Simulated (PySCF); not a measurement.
The aim was a calculation of HN2 (SMILES N#[NH+]), charge +1, singlet, geometry from GFN2-xTB with PySCF with MP2/3-21G.

Here is a job for PySCF.
```python
from pyscf import gto, scf, mp

mol = gto.M(
    atom='''
N    -0.000000   -0.000000   -0.644814
N     0.000000    0.000000    0.435382
H     0.000000    0.000000    1.466024
''',
    basis='3-2g',
    charge=1,
    spin=0,
    verbose=4,
)

mf = scf.RHF(mol)
mf.kernel()

pt = mp.MP2(mf)
pt.kernel()
print('E(MP2) = %.10f' % pt.e_tot)
mf.analyze()
```

What the program printed (banner, timings and long lists left out):

```
Traceback (most recent call last):
  File "site-packages/pyscf/gto/basis/__init__.py", line 695, in load
  File "site-packages/basis_set_exchange/api.py", line 213, in get_basis
  File "site-packages/basis_set_exchange/api.py", line 84, in _get_basis_metadata
KeyError: 'Basis set 3-2g does not exist'

During handling of the above exception, another exception occurred:

Traceback (most recent call last):
  File "input.py", line 3, in <module>
  File "site-packages/pyscf/gto/mole.py", line 119, in M
  File "site-packages/pyscf/gto/mole.py", line 2563, in build
  File "site-packages/pyscf/gto/mole.py", line 458, in format_basis
  File "site-packages/pyscf/gto/mole.py", line 493, in converter
  File "site-packages/pyscf/gto/mole.py", line 486, in load
  File "site-packages/pyscf/gto/basis/__init__.py", line 698, in load
pyscf.lib.exceptions.BasisNotFoundError: 3-2g
```

Task: What went wrong, and how is it mended?

Result: The basis name is misspelt as 3-2g. The program stops before any SCF cycle: `pyscf.lib.exceptions.BasisNotFoundError: 3-2g`. Mend: type 3-21G.
```diff
 ''',
-    basis='3-2g',
+    basis='3-21g',
     charge=1,
```
The mended run converges to -108.74129 Eh.
